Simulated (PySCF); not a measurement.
Be(Br)(GeH3) (BeBrGeH₃), SMILES [GeH3][Be][Br]. Atoms are numbered in the order given.

```xyz
6

Be     0.0000     0.0000    -0.1341
Br     0.0000     0.0000    -2.0899
Ge     0.0000     0.0000     2.0559
H      1.2345     0.7127     2.6318
H     -1.2345     0.7127     2.6318
H      0.0000    -1.4255     2.6318
```

Geometry optimised at ωB97X-D3(BJ)/def2-TZVP.

All values below come from r2SCAN/def2-TZVPD run with PySCF.

Mulliken values depend strongly on the basis, most of all with diffuse functions as here. ESP charges are fitted to the potential on shells at 1.4 to 2.0 van der Waals radii. Atomic charges (e):

```
atom  ESP fit  meta-Löwdin    IAO  Mulliken
----  -------  -----------  -----  --------
Be1      0.32         1.12   1.30      0.16
Br2     -0.18        -0.66  -0.76     -0.09
Ge3     -0.06        -0.37  -0.37     -0.13
H4      -0.02        -0.03  -0.06      0.02
H5      -0.02        -0.03  -0.06      0.02
H6      -0.02        -0.03  -0.06      0.02
```
